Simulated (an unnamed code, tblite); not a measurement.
BH3 adduct: gap (eV) at several levels, gas phase, relaxed structures; the unnamed code, xTB through tblite. The structures are stationary points that may keep the symmetry of their start.

```csv
species,state,geometry,GFN1-xTB,PBE-D4/def2-TZVPD,r2SCAN-D4/def2-TZVP,PBE0-D4/def2-SVP,PBE0-D4/def2-TZVP,PBE0-D4/def2-TZVPD
B(NHMe2)H3 (C2H10BN),singlet,PBE0-D4/def2-SVP,6.68,5.51,6.87,8.51,8.12,7.52
B(phosphinine)H3 (C5H8BP),singlet,PBE0-D4/def2-SVP,3.31,3.75,4.06,5.52,5.50,5.49
B(THF)H3 (C4H11BO),singlet,PBE-D4/def2-SVP,6.79,5.41,6.79,8.44,8.05,7.43
```

Over the 3 species that have every level, the mean is 5.59 at GFN1-xTB, 4.89 at PBE-D4/def2-TZVPD, 5.91 at r2SCAN-D4/def2-TZVP, 7.49 at PBE0-D4/def2-SVP, 7.23 at PBE0-D4/def2-TZVP, 6.81 at PBE0-D4/def2-TZVPD. Orbital gaps grow with the share of exact exchange and aren't one observable across functionals.

Time and hardware: 45 timed runs behind this needed up to 55 s of wall time each (median 9 s), on 1 to 4 threads of various AMD EPYC, Arm Neoverse and Intel Xeon processors, plus one NVIDIA H100 GPU for 4 of the runs. Shared hosts and GPUs; development build of the unnamed code.
